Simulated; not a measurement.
Correlation energies from several functionals, in hartree. Species: Og [Rn] 5f14 6d10 7s2 7p6; Zn [Ar] 3d10 4s2; I2+ [Kr] 4d10 5s2 5p3; As4+ [Ar] 3d10 4s1; B+ [He] 2s2. Calculated with a radial shooting solver on a logarithmic mesh with Libxc functionals: non-relativistic Kohn-Sham, PBE, spin-polarised, spherical densities, point nucleus. Every spin shell is full or empty, so the densities are truly spherical. Functionals are evaluated on that one density, not self-consistently.

functional       Og       Zn      I2+     As4+         B+
PW92        -12.886  -2.6529  -4.9535  -2.7568   -0.25217
VWN5        -12.934  -2.6653  -4.9755  -2.7701   -0.25314
Chachiyo    -12.761  -2.6119  -4.8885  -2.7180   -0.24653
PBE         -7.8584  -1.4010  -2.7623  -1.4458  -0.091891
PBEsol      -8.7232  -1.6077  -3.1253  -1.6534   -0.11270
LYP         -6.5808  -1.4303  -2.6051  -1.4516   -0.10693
OP (B88)    -6.4979  -1.3753  -2.5263  -1.4095   -0.11254
revTPSS     -7.9072  -1.4296  -2.7947  -1.4662  -0.098799
SCAN        -7.9069  -1.4250  -2.7580  -1.4470  -0.091128
r2SCAN      -7.9113  -1.4339  -2.7756  -1.4566  -0.091379
Tao-Mo      -7.7220  -1.3362  -2.6702  -1.3824  -0.070574

Cost: 5 timed runs behind this needed 0.23 to 0.8 s of wall time each (median 0.45 s), on one thread (processor not recorded).
